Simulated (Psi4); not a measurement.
C₄H₁₄Ga₂, singlet, at the geometry of the source list; BLYP/6-31G* run with Psi4.

The Psi4 input:
```
memory 2 GB

molecule mol {
0 1
  Ga    1.402200    0.010000    0.011300
  Ga   -1.415600    0.015100   -0.018600
  H    -0.010800    1.259400   -0.004600
  C     2.178900   -0.003300    1.887900
  H     2.085500   -0.996800    2.338000
  H     1.649000    0.710300    2.527300
  H     3.239100    0.266500    1.882300
  C     2.180100   -0.001100   -1.859300
  H     2.598700   -0.983500   -2.103500
  H     2.977400    0.741200   -1.972100
  H     1.393600    0.224800   -2.587000
  H    -0.010600   -1.220400   -0.021600
  C    -2.157700   -0.003500    1.866000
  H    -2.737300   -0.911300    2.060100
  H    -2.808700    0.856500    2.053600
  H    -1.326800    0.031600    2.578300
  C    -2.199400    0.004500   -1.888800
  H    -2.398900   -1.020900   -2.218700
  H    -1.498000    0.459300   -2.596300
  H    -3.140700    0.561700   -1.934300
}

set basis 6-31g*
set reference rks
set scf_type pk
set puream true
set d_convergence 1e-8
set dft_radial_points 99
set dft_spherical_points 590

energy('blyp')
print_variables()
```

What the program printed (banner, timings and long lists left out):

```
   => Loading Basis Set <=

    Name: 6-31G*
    Role: ORBITAL
    Keyword: BASIS

         ---------------------------------------------------------
                                   SCF
               by Justin Turney, Rob Parrish, Andy Simmonett
                          and Daniel G. A. Smith
                              RKS Reference
         ---------------------------------------------------------

  ==> Geometry <==

    Molecular point group: c1
    Full point group: C1

    Geometry (in Angstrom), charge = 0, multiplicity = 1:

       Center              X                  Y                   Z               Mass
    ------------   -----------------  -----------------  -----------------  -----------------
         GA           1.406646937365     0.001661046919     0.013460649340    68.925573500000
         GA          -1.411153062635     0.006761046919    -0.016439350660    68.925573500000
         H           -0.006353062635     1.251061046919    -0.002439350660     1.007825032230
         C            2.183346937365    -0.011638953081     1.890060649340    12.000000000000
         H            2.089946937365    -1.005138953081     2.340160649340     1.007825032230
         H            1.653446937365     0.701961046919     2.529460649340     1.007825032230
         H            3.243546937365     0.258161046919     1.884460649340     1.007825032230
         C            2.184546937365    -0.009438953081    -1.857139350660    12.000000000000
         H            2.603146937365    -0.991838953081    -2.101339350660     1.007825032230
         H            2.981846937365     0.732861046919    -1.969939350660     1.007825032230
         H            1.398046937365     0.216461046919    -2.584839350660     1.007825032230
         H           -0.006153062635    -1.228738953081    -0.019439350660     1.007825032230
         C           -2.153253062635    -0.011838953081     1.868160649340    12.000000000000
         H           -2.732853062635    -0.919638953081     2.062260649340     1.007825032230
         H           -2.804253062635     0.848161046919     2.055760649340     1.007825032230
         H           -1.322353062635     0.023261046919     2.580460649340     1.007825032230
         C           -2.194953062635    -0.003838953081    -1.886639350660    12.000000000000
         H           -2.394453062635    -1.029238953081    -2.216539350660     1.007825032230
[...]
   @RKS iter   9: -4010.00773138028717   -7.42464e-06   6.42921e-06 DIIS
   @RKS iter  10: -4010.00773195681722   -5.76530e-07   1.05141e-06 DIIS
   @RKS iter  11: -4010.00773196718956   -1.03723e-08   5.88385e-07 DIIS
   @RKS iter  12: -4010.00773197086528   -3.67572e-09   7.26297e-08 DIIS
   @RKS iter  13: -4010.00773197089848   -3.31966e-11   3.92748e-08 DIIS
   @RKS iter  14: -4010.00773197091485   -1.63709e-11   6.14695e-09 DIIS
  Energy and wave function converged.

  ==> Post-Iterations <==

   Electrons on quadrature grid:
      Ntotal   =   99.9999944130 ; deviation = -5.587e-06

    Orbital Energies [Eh]
    ---------------------

    Doubly Occupied:

[...]
    Virtual:

[...]
    Final Occupation by Irrep:
              A
    DOCC [    50 ]
    NA   [    50 ]
    NB   [    50 ]

  @RKS Final Energy: -4010.00773197091485

   => Energetics <=

    Nuclear Repulsion Energy =            731.7027794910359262
    One-Electron Energy =               -7039.5079930727506508
    Two-Electron Energy =                2474.6690379020224100
    DFT Exchange-Correlation Energy =    -176.8715562912230155
    Empirical Dispersion Energy =           0.0000000000000000
    VV10 Nonlocal Energy =                  0.0000000000000000
    Total Energy =                      -4010.0077319709148469

Computation Completed

Properties will be evaluated at   0.000000,   0.000000,   0.000000 [a0]

Properties computed using the SCF density matrix

 Multipole Moments:

 ------------------------------------------------------------------------------------
     Multipole            Electronic (a.u.)      Nuclear  (a.u.)        Total (a.u.)
 ------------------------------------------------------------------------------------

 L = 1.  Multiply by 2.5417464519 to convert [e a0] to [Debye]
 Dipole X            :         -0.0874259            0.0986319            0.0112059
 Dipole Y            :          0.1688881           -0.1848063           -0.0159183
 Dipole Z            :         -0.0433363            0.0492556            0.0059193
 Magnitude           :                                                    0.0203471

 ------------------------------------------------------------------------------------

  Variable Map:
  ----------------------------------------------------------------------------
[...]
  Array Variable Map:
  ----------------------------------------------------------------------------
[...]
[...]
```
